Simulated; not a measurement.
InCl2(vinyl) (C2H3Cl2In). The state is a triplet with charge 0. Geometry r2SCAN-D4/def2-SVP, that of the neutral singlet; atoms count from 1.

```tsv
atom	x (Å)	y (Å)	z (Å)
In1	-0.977	0.526	-0.968
Cl2	-2.744	0.069	-2.440
Cl3	-0.377	2.801	-0.899
C4	0.106	-0.826	0.264
C5	1.094	-0.357	1.037
H6	-0.149	-1.893	0.258
H7	1.369	0.705	1.061
H8	1.677	-1.024	1.687
```

In the def2 sets In takes a core potential; there is no spin–orbit coupling. At PBE0-D4/def2-TZVP a singlet of charge 0 lies 4.01 eV below the triplet at the same geometry.

(1) Estimate the Mulliken populations from the PBE0/def2-TZVP orbitals of the program.

(2) Where does the spin sit?

(3) And the Mayer bond orders between heavy atoms (over 0.3)?

Results:

(1) 
```csv
atom,charge (e),spin (α − β)
In1,0.83,0.15
Cl2,-0.38,0.00
Cl3,-0.39,0.00
C4,-0.28,0.95
C5,-0.27,1.05
H6,0.18,-0.05
H7,0.17,-0.05
H8,0.15,-0.05
```
Mulliken values depend strongly on the basis.

(2) Summed by element: In 0.15, Cl 0.00, C 2.00, H -0.15, of 2 unpaired in all. Largest on single atoms: C5 1.05, C4 0.95, In1 0.15.

(3) In1–Cl2 0.95 (2.34 Å); In1–Cl3 0.94 (2.35 Å); In1–C4 1.06 (2.13 Å); C4–C5 1.00 (1.34 Å).
